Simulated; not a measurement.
Species: technetium atom, Tc, charge 0, multiplicity 6.

Total electronic energies in hartree. Correlated levels leave the core frozen unless marked. Open shells are spin-unrestricted. No spin-orbit coupling. Frozen are the shells of the preceding noble gas and the d and f shells that filled before the atom's block. In def2 rows, elements after Kr have scalar-relativistic effective core potentials. STO-3G rows are all-electron and non-relativistic. CBS marks a two-point X^-3 extrapolation of the correlation energy; Hartree-Fock from the larger set. The bracket is a focal-point correction in the basis named.

```csv
level,program,energy (Eh)
HF/STO-3G,unnamed code,-4163.20517
HF/def2-SVP,unnamed code,-80.09132
HF/def2-QZVPP,unnamed code,-80.11355
RI-HF/def2-TZVPP,unnamed code,-80.11273
SVWN5/def2-TZVPD,unnamed code,-80.52715
BLYP/def2-TZVPD,unnamed code,-80.67558
PBE0/def2-TZVP,unnamed code,-80.69592
BHLYP/def2-TZVPD,unnamed code,-80.61462
B2GP-PLYP/def2-TZVPD,unnamed code,-80.47634
MP2/def2-QZVPP,unnamed code,-80.24140
MP2/def2-QZVPPD,unnamed code,-80.24140
"MP2/CBS(def2-TZVPPD,def2-QZVPPD)",unnamed code,-80.2474
RI-MP2/def2-QZVPPD,unnamed code,-80.24142
"RI-MP2/CBS(def2-TZVPP,def2-QZVPP)",unnamed code,-80.2475
SCS-MP2/STO-3G,unnamed code,-4163.23086
SCS-MP2/def2-QZVPP,unnamed code,-80.19582
CCSD/def2-SVPD,unnamed code,-80.19139
"CCSD/CBS(def2-TZVPPD,def2-QZVPPD)",unnamed code,-80.2571
CCSDT/def2-SVP,unnamed code,-80.19197
"RI-MP2/CBS(def2-TZVPP,def2-QZVPP)+[CCSD(T)-MP2]/def2-SVP",unnamed code,-80.2630
"RI-MP2/CBS(def2-TZVPPD,def2-QZVPPD)+[CCSD(T)-MP2]/def2-SVPD",unnamed code,-80.2634
"CCSD(T)/CBS(def2-TZVPP,def2-QZVPP)",unnamed code,-80.2638
"CCSD(T)/CBS(def2-TZVPPD,def2-QZVPPD)",unnamed code,-80.2638
```

Totals of different functionals don't rank their quality; only differences between species are comparable.

The program is a first-principles code.
